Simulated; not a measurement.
Reactions of H₄NSb (`[NH2][SbH2]`).

Computed with an electronic-structure code on PBE0-D4/def2-TZVP structures; ΔE is electronic, products minus reactants. CBS: MP2 limit from def2 TZ/QZ plus the TZ coupled-cluster correction, frozen cores. This one scheme is used for every species. Double bonds are as drawn, so ΔE can hold a change between cis and trans. def2 core potentials past Kr. For Ga, I, Sb outer-core shells are correlated without core-valence functions, which leaves a few kJ/mol of doubt a bond. Scalar relativity is left out up to krypton. One conformer a species, not always the lowest.

(1) Order these by ΔE at CCSD(T)/CBS, lowest first. (Best estimate.)
A. `[NH2][SbH2]` + `B[O][GaH2]` → `[GaH2][O][SbH2]` + `BN`
B. `[NH2][SbH2]` + HI → `[SbH2][I]` + NH₃
C. `[NH2][SbH2]` + `[AlH2][S][SiH3]` → `[NH2][SbH][SiH3]` + `[AlH2][SH]`
D. `[NH2][SbH2]` + `C=NCO` → `C=NC[O][SbH2]` + NH₃
E. `[NH2][SbH2]` + `N[SiH3]` → `[SiH3][NH][SbH2]` + NH₃
F. `[NH2][SbH2]` + `OC/C(F)=C/Cl` → `[NH2][SbH][CH2]O` + `F/C=C/Cl`
G. `[NH2][SbH2]` + `C[SiH]([SiH3])[SiH3]` → `C[SiH]([SiH3])[SbH2]` + `N[SiH3]`
H. `[NH2][SbH2]` + `N[BH][Al]1[CH2][O]1` → `N[BH][SbH2]` + `[NH2][Al]1[CH2][O]1`

Largest T1 diagnostic: 0.017, for `N[BH][Al]1[CH2][O]1`.

Results:

(1) H (-128.5 kJ/mol), B (-118.5 kJ/mol), G (-106.0 kJ/mol), A (-40.5 kJ/mol), D (-29.1 kJ/mol), E (-17.5 kJ/mol), F (+13.3 kJ/mol), C (+29.5 kJ/mol).

Wall-clock times of runs on species here (2 to 14 atoms): PBE0-D4/def2-TZVP relaxation (22 runs), 2 s to 2 min each; PBE0-D4/def2-TZVP vibrational analysis (19 runs), 3.6 s to 5.2 min each. They ran on 2 to 4 threads of various AMD EPYC, Arm Neoverse and Intel Xeon processors (where recorded). Some hosts were shared, and the program was a development build.
